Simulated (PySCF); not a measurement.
## AtO⁻: frontier orbitals

PBE0 at R = 2.085 Å; PySCF, scalar-relativistic core potentials, basis sets At def2-SVPD with ECP60, O def2-SVPD. State: ¹Σ⁺ (singlet), closed shell. Only the outer orbitals are listed, counted within each symmetry, core potentials removing the inner ones.

```
orbital  occ.  ε (eV)  on At (%)  main shells (%)
     5σ     2  -18.32         25  72 O s, 24 At s
     6σ     2  -14.32         73  71 At s, 26 O s
     7σ     2   -3.64         47  49 O p, 44 At p
     3π     2   -2.86         63  64 At p, 36 O p
     3π     2   -2.86         63  64 At p, 36 O p
     4π     2   -0.48         39  62 O p, 36 At p
     4π     2   -0.48         39  62 O p, 36 At p
     8σ     0    3.14         84  77 At p, 24 O p
     5π     0    4.56        107         107 At p
     5π     0    4.56        107         107 At p
```

Which are the highest filled and the lowest empty level, where do they sit, and how wide is the gap?

Highest filled 4π at -0.48 eV (in %: 62 O p, 36 At p); lowest empty 8σ at 3.14 eV (in %: 77 At p, 24 O p); the gap at PBE0 is 3.62 eV. An empty level above zero is unbound, and its energy depends on the basis.

- bond order (Mayer): 0.89
- ⟨S²⟩: 0.000
- charge on At (Mulliken, basis-dependent): 0.04
- charge on At (Löwdin, basis-dependent): 0.23
- dipole moment (positive dipole points towards O; it is taken about the centre of mass and depends on that origin): -5.08 D
- polarisability along the bond: 78.6 bohr³
- polarisability across the bond: 64.7 bohr³

Shares are Mulliken populations and can fall outside 0 to 100 %.

These are scalar-relativistic numbers at best; spin–orbit coupling would shift them, the dissociation energy most.
